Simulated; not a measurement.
Values are calculated unless marked as measured or tabulated.
Species: Pd IV. Configuration: [Kr] 4d7.

Level of theory: scalar-relativistic Kohn-Sham, PW91, spin-unpolarised, spherical densities, finite nucleus; Fermi nuclear charge, rms radius 4.5318 fm (a radial shooting solver on a logarithmic mesh with Libxc functionals).

Energy parts (hartree):
| part | energy |
|---|---|
| total | -5044.22828 |
| kinetic | 5232.04531 |
| electron-nucleus | -12123.71566 |
| Hartree | 1990.79980 |
| exchange-correlation | -143.35772 |

Orbitals (lengths in bohr, moments of r in powers of bohr; <r^-3> diverges for s and p1/2):
orbital,occ.,eigenvalue (hartree),<r^-3>,<r^4>,<r^2>,<r>
1s,2,-889.7067,-,4.882e-06,0.001371,0.03185
2s,2,-131.2215,-,0.0008748,0.02256,0.1383
2p,6,-117.8203,3505,0.0006268,0.01777,0.1206
3s,2,-24.91195,-,0.04160,0.1646,0.3793
3p,6,-20.50642,618.5,0.04473,0.1666,0.3787
3d,10,-13.50580,84.19,0.04381,0.1525,0.3575
4s,2,-4.63631,-,1.480,0.9948,0.9376
4p,6,-3.36356,102.6,2.227,1.196,1.023
4d,7,-1.53316,8.923,7.238,2.012,1.305

The highest occupied level is 4d at -41.720 eV. The density falls to 0.001 e/bohr^3 at r = 3.13 bohr. The electron density at the nucleus is 1.36e+05 e/bohr^3 (large components only). Summed over all electrons, <r^2> = 26.26 bohr^2, which gives a Langevin (diamagnetic) susceptibility term of -20.8 x 10^-6 cm^3/mol. For comparison, the ionisation energy in NIST's Atomic Spectra Database is 46 eV (theoretical). In exact Kohn-Sham theory the highest level is minus the ionisation energy, but local and semilocal functionals leave it too shallow, through self-interaction and a potential that decays too fast; potentials with the right tail come closer.

Beside tabulated values, note that spin-unpolarised runs miss the spin-polarisation part of the exchange energy of open shells.

Run time: the calculation behind this needed 0.14 s of wall time on one thread (processor not recorded).
